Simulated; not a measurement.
Exchange energies: the exact (Fock) value of the Kohn-Sham orbitals and density-functional approximations, as 100 (|E| - |E exact|)/|E exact|, negative where the magnitude is too small. Species: Am2+ [Rn] 5f7; Os3+ [Xe] 4f14 5d5; Sn2+ [Kr] 4d10 5s2; Yb2+ [Xe] 4f14. Method: non-relativistic Kohn-Sham, exchange-only PBE, spin-polarised, spherical densities, point nucleus; computed with a radial shooting solver on a logarithmic mesh with Libxc functionals. Every spin shell is full or empty, so the densities are truly spherical. Functionals are evaluated on that one density, not self-consistently.

exact (hartree): Am2+ -454.504; Os3+ -316.140; Sn2+ -158.219; Yb2+ -275.523
LDA: Am2+ -3.52; Os3+ -3.84; Sn2+ -4.85; Yb2+ -3.80
PBE: Am2+ -0.33; Os3+ -0.28; Sn2+ -0.41; Yb2+ -0.09
revPBE: Am2+ -0.26; Os3+ -0.19; Sn2+ -0.27; Yb2+ +0.01
RPBE: Am2+ -0.23; Os3+ -0.15; Sn2+ -0.22; Yb2+ +0.05
OPTX: Am2+ +2.10; Os3+ +1.91; Sn2+ +1.25; Yb2+ +2.00
SOGGA: Am2+ -1.68; Os3+ -1.78; Sn2+ -2.27; Yb2+ -1.65
EV93: Am2+ -0.55; Os3+ -0.42; Sn2+ -0.27; Yb2+ -0.20
APBE: Am2+ +0.21; Os3+ +0.32; Sn2+ +0.32; Yb2+ +0.54
SCAN: Am2+ +0.02; Os3+ +0.11; Sn2+ +0.18; Yb2+ +0.29
Tao-Mo: Am2+ -0.83; Os3+ -0.77; Sn2+ -0.80; Yb2+ -0.58
TASK: Am2+ -1.70; Os3+ -1.81; Sn2+ -2.23; Yb2+ -1.77

Timing: 4 timed runs behind this needed 0.23 to 0.35 s of wall time each, on one thread (processor not recorded).
